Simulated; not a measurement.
The same path of C$_{2}$H$_{7}$AlBrF (12 atoms, charge 0, multiplicity 1) was run twice with different band settings. Lost on the way: Br11–H12. Made: F2–H12.

Method: RKS PBE0-D4/def2-SVP.

Relaxed end points:

```xyz
12
Properties=species:S:1:pos:R:3
Al 0.009 0.076 -0.071
F 0.006 -0.101 1.638
C 1.751 -0.101 -0.917
H 1.966 -1.158 -1.153
H 1.804 0.457 -1.866
H 2.562 0.259 -0.265
C -1.743 -0.019 -0.909
H -2.041 -1.071 -1.066
H -2.523 0.450 -0.287
H -1.756 0.470 -1.897
Br 0.086 2.793 0.861
H 0.058 1.703 1.819
```

```xyz
12
Properties=species:S:1:pos:R:3
Al 0.021 0.570 -0.273
F 0.013 0.096 1.707
C 1.751 -0.047 -0.912
H 1.792 -1.146 -0.993
H 1.957 0.357 -1.918
H 2.576 0.277 -0.258
C -1.740 0.041 -0.904
H -1.849 -1.057 -0.940
H -2.547 0.441 -0.269
H -1.915 0.415 -1.927
Br 0.081 2.768 0.646
H 0.038 1.040 1.929
```

Common settings: movable images 7; climbing image yes; spring 5.0 eV/Å²; optimiser quadratic models (default); start path through a guess of the saddle point; iteration limit 60; end points relaxed.

| run | force threshold |
| --- | --- |
| 1 | 0.05 eV/Å |
| 2 | 0.2 eV/Å |

**Question.** What does each run give, and how far can it be trusted?

**Answer.** Run 1: converged after 13 iterations, highest image 0.040 eV above the first end. A vibrational analysis at the climbing image gives one clearly imaginary mode, 317i cm⁻¹: a first-order saddle point.
Run 2: converged after 8 iterations, highest image 0.041 eV above the first end. The threshold of 0.2 eV/Å is loose, so the images may lie well off the minimum-energy path. Another band between the same ends (7 images) ends at a top of the same energy, where a vibrational analysis finds 1 clearly imaginary mode.
The orbitals stay closed-shell, which can raise the energy where a bond breaks towards radicals; this wasn't checked here.

Wall-clock times: PBE0-D4/def2-SVP relaxation (2 runs, 12 atoms), 38 to 44 s each; PBE0-D4/def2-SVP vibrational analysis, 2 min; PBE0-D4/def2-SVP path search (2 runs, 12 atoms), 2.5 to 3.8 min each. They ran on 4 threads of Arm Neoverse V1. Launch command: `dft run input.yaml --threads 4 --pin off --max-ram 5120MiB --backend cpu --events-out ev --progress --plain --runs-dir out`. This isn't a like-for-like benchmark. The hosts were shared, and the program was a development build.
